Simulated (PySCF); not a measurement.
Positional isomers: pyridine boryl. Gas-phase values, no solvent. One relaxed conformer stands for each flexible species; it need not be the lowest. Strings in code marks are SMILES.

The HOMO from two functionals at the same geometries (B3LYP-D3(BJ)/def2-SVP), both in PySCF: PBE-D3(BJ)/def2-TZVP and B3LYP-D3(BJ)/def2-TZVP. B3LYP has the VWN-RPA correlation part, as in Gaussian. 

```csv
species,PBE-D3(BJ)/def2-TZVP (eV)
`Bc1ccccn1`,-5.83
`Bc1cnccc1`,-6.06
`Bc1ccncc1`,-6.09
```

**Question.** What does B3LYP-D3(BJ)/def2-TZVP give for each?

**Answer.** 
- `Bc1ccccn1`: -7.12
- `Bc1cnccc1`: -7.33
- `Bc1ccncc1`: -7.37
Over these rows, drawn at random from the members with no instability flagged (it was tested for open shells, ions and some series alone), PBE minus B3LYP-D3(BJ): mean +1.28 eV, from +1.28 eV to +1.29 eV.
